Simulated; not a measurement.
The zirconium ion Zr3+, 37 electrons, occupied as [Ar] 3d10 4s1 4p6 4d1 4f1 (not the ground configuration).

Calculated with a radial shooting solver on a logarithmic mesh with Libxc functionals: Dirac Kohn-Sham, PBE, spin-unpolarised, spherical densities, finite nucleus; open shells fill j = l - 1/2 first; Fermi nuclear charge, rms radius 4.2694 fm.

Energy parts (eV):
total: -97814.263
kinetic: 101081.711
electron-nucleus: -234685.512
Hartree: 38860.119
exchange-correlation: -3070.583

Orbitals (lengths in bohr, moments of r in powers of bohr; r(max) is where P^2 peaks; r(90%) holds 90 % of the orbital's charge):
| orbital | occ. | eigenvalue (eV) | r(max) | r(90%) | <r> | <r^2> |
|---|---|---|---|---|---|---|
| 1s1/2 | 2 | -17856.97 | 0.02414 | 0.0664 | 0.03707 | 0.001853 |
| 2s1/2 | 2 | -2507.948 | 0.1371 | 0.251 | 0.1623 | 0.03111 |
| 2p1/2 | 2 | -2299.167 | 0.1070 | 0.227 | 0.1387 | 0.02360 |
| 2p3/2 | 4 | -2213.298 | 0.1106 | 0.233 | 0.1430 | 0.02498 |
| 3s1/2 | 2 | -443.6142 | 0.4083 | 0.678 | 0.4579 | 0.2405 |
| 3p1/2 | 2 | -365.8713 | 0.3961 | 0.689 | 0.4545 | 0.2409 |
| 3p3/2 | 4 | -352.1762 | 0.4052 | 0.704 | 0.4649 | 0.2518 |
| 3d3/2 | 4 | -215.1461 | 0.3456 | 0.722 | 0.4493 | 0.2441 |
| 3d5/2 | 6 | -212.6397 | 0.3483 | 0.728 | 0.4529 | 0.2478 |
| 4s1/2 | 1 | -89.8904 | 1.066 | 1.71 | 1.182 | 1.579 |
| 4p1/2 | 2 | -68.2537 | 1.141 | 1.89 | 1.289 | 1.890 |
| 4p3/2 | 4 | -66.2873 | 1.164 | 1.93 | 1.314 | 1.966 |
| 4d3/2 | 1 | -34.3507 | 1.419 | 2.59 | 1.698 | 3.353 |
| 4d5/2 | 0 | -34.1249 | 1.428 | 2.60 | 1.707 | 3.392 |
| 4f5/2 | 1 | -12.2845 | 3.175 | 5.62 | 3.661 | 15.57 |
| 4f7/2 | 0 | -12.2826 | 3.176 | 5.62 | 3.663 | 15.58 |

The highest occupied level is 4f5/2 at -12.284 eV. The configuration is held as typed, so some empty levels lie below it. Summed over all electrons, <r^2> = 36.79 bohr^2, which gives a Langevin (diamagnetic) susceptibility term of -29.1 x 10^-6 cm^3/mol.

The run behind this took 0.11 s of wall time on one thread (processor not recorded).
